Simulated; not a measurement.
Input (wB97X-V/def2-TZVP):

Input:
```yaml
crystal:
  periodic: [false, false, false]
  atoms:
    - {symbol: Cd, position_ang: [-0.00000000, -0.00000000, -1.07497705]}
    - {symbol: Br, position_ang: [0.00000000, 0.00000000, 1.47425425]}
basis:
  gaussian:
    orbitals: def2-TZVP
hamiltonian:
  xc: {name: wB97X-V}
magnetization: {spin_polarized: true, initial_magnetization: 1}
relax: {f_tol: 0.003, max_steps: 100}
```

End of the output:

```
integrals: 0.10 GiB planned
140 factors; integrals over basis functions are off by at most 4.0e-5 eV
mean field: 0.71 GiB planned
mean field evaluation 32: about -74604.9513 eV, gradient 8.5e-4 eV
mean field -74604.95132192 eV, -2741.6813920282 hartree, gradient 1.3e-5 eV, S^2 0.754653; 0 other end points of the search recorded, 0 dependent functions left out
the calculation of the forces begins
reference -74604.95132208 eV, -2741.6813920342 hartree; 28, 27 occupied and 60, 61 virtual orbitals, 757 factors
relax step   3: F+E_penalty+E_count = -74604.95132192 eV  Δ(F+E_penalty+E_count) = -3.345e-4 eV  max|allowed force component| = 9.592e-3 eV/Å  Δτ_max = 0.0049 Å  (41 SCF iters, accepted)
these checks for a lower state are left out or cut short: starts, cluster_reference, orbital_swaps, neighbouring_geometries, increment
integrals: 0.04 GiB planned
757 factors; integrals over basis functions are off by at most 5.7e-4 eV
integrals: 0.10 GiB planned
140 factors; integrals over basis functions are off by at most 4.0e-5 eV
mean field: 0.71 GiB planned
mean field -74604.95132704 eV, -2741.6813922164 hartree, gradient 5.5e-5 eV, S^2 0.754639; 0 other end points of the search recorded, 0 dependent functions left out
the calculation of the forces begins
reference -74604.95132720 eV, -2741.6813922224 hartree; 28, 27 occupied and 60, 61 virtual orbitals, 757 factors
relax step   4: F+E_penalty+E_count = -74604.95132704 eV  Δ(F+E_penalty+E_count) = -5.122e-6 eV  max|allowed force component| = 1.143e-3 eV/Å  Δτ_max = 0.0006 Å  (27 SCF iters, accepted)
integrals: 0.04 GiB planned
757 factors; integrals over basis functions are off by at most 5.7e-4 eV
integrals: 0.10 GiB planned
140 factors; integrals over basis functions are off by at most 4.0e-5 eV
mean field: 0.71 GiB planned
mean field -74604.95132704 eV, -2741.6813922164 hartree, gradient 5.5e-5 eV, S^2 0.754639; 1 other end points of the search recorded, 0 dependent functions left out
the calculation of the forces begins
reference -74604.95132720 eV, -2741.6813922224 hartree; 28, 27 occupied and 60, 61 virtual orbitals, 757 factors
Total energy: -74604.95132720 eV, -2741.6813922224 hartree
Atom 0 at    -0.000000    -0.000000    -1.045913 Å, force     0.000000     0.000000    -0.001143 eV/Å
Atom 1 at     0.000000     0.000000     1.445190 Å, force     0.000000     0.000000     0.001143 eV/Å
Dipole moment:    -0.000000    -0.000000    -0.746587 e Å
```

The spin state was set by rule; other spins were not relaxed.
